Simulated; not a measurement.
Values are calculated unless marked as measured or tabulated.
Q: The mendelevium ion Md59+, 42 electrons, occupied as [Kr] 4d6 (the NIST ground configuration). Code: a radial shooting solver on a logarithmic mesh with Libxc functionals. Model: scalar-relativistic Kohn-Sham, PBE, spin-unpolarised, spherical densities, point nucleus. Some entries of the table are withheld. Estimate them.

orbital  occ.  eigenvalue (eV)  <r^2> (bohr^2)  <r> (bohr)
1s          2        -150012.9       0.0001975     0.01176
2s          2        -31774.42        0.002914     0.04936
2p          6        -26008.72        0.002771     0.04748
3s          2        -10618.87         0.01841      0.1267
3p          6              (1)         0.02047      0.1328
3d         10              (2)         0.01706      0.1211
4s          2        -4867.011         0.07400      0.2563
4p          6        -4298.472         0.08473      0.2734
4d          6        -3850.749         0.08490      0.2724

A: 
(1) 3p eigenvalue (eV): -9040.190
(2) 3d eigenvalue (eV): -7910.915

Run time: the calculation behind this took 0.12 s (wall time) on one thread (processor not recorded).
